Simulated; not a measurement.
Question: These are the eigenvalues of the occupied orbitals of an atom or ion with whole-number occupations (eV). Method: non-relativistic Kohn-Sham, LDA (Slater exchange, Perdew-Wang correlation), spin-unpolarised, spherical densities, point nucleus; computed with a radial shooting solver on a logarithmic mesh with Libxc functionals.

orbital  eigenvalue
1s        -112186.4
2s        -19765.93
2p        -19166.67
3s        -5153.414
3p        -4855.851
3d        -4298.057
4s        -1418.999
4p        -1278.962
4d        -1016.629
4f        -650.8223
5s        -397.3133
5p        -340.8170
5d        -240.5449
6s        -136.5975
5f        -121.1388
6p        -117.8311

Which element is it, and in what charge state? The configuration may be excited.

Answer: Z = 97, berkelium, charge +8: Bk8+ in [Hg] 5f6 6p3. The list shows which subshells hold electrons but not how many an open one holds; the 1s level, -4122.8 hartree, gives Z - s = 90.8 by -(Z - s)^2/2, which with screening narrows Z to a few neighbours, and the depths of the outer levels then fix element, charge and occupations together.

Time and hardware: the run behind this took 0.16 s of wall time on one thread (processor not recorded).
